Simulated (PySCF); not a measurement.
1-methylpyrrole (C5H7N), SMILES Cn1cccc1.

Geometry optimised at PBE-D3(BJ)/def2-SVP.

Two levels are set side by side: PBE/def2-TZVP (PySCF) and B3LYP/def2-TZVP (PySCF). Same geometry, gas phase. Differences are taken from unrounded values.

```json
[
 {"quantity": "orbital gap (eV)", "B3LYP": "6.33", "PBE": "4.85", "PBE minus B3LYP": "-1.48"},
 {"quantity": "highest occupied level (eV)", "B3LYP": "-5.80", "PBE": "-5.00", "PBE minus B3LYP": "0.80"},
 {"quantity": "lowest empty level (eV)", "B3LYP": "0.53", "PBE": "-0.15", "PBE minus B3LYP": "-0.68"},
 {"quantity": "dipole moment (D)", "B3LYP": "2.10", "PBE": "2.11", "PBE minus B3LYP": "0.01"},
 {"quantity": "mean polarisability (bohr³)", "B3LYP": "65.0", "PBE": "66.0", "PBE minus B3LYP": "1.0"}
]
```

Without exact exchange PBE keeps part of each electron's self-repulsion, which lifts occupied levels and narrows the gap. Differences between two approximate levels are no errors against the true value.

Rough cost on one machine, each run with all the roots and properties that it gave: B3LYP against PBE within a factor of 2.
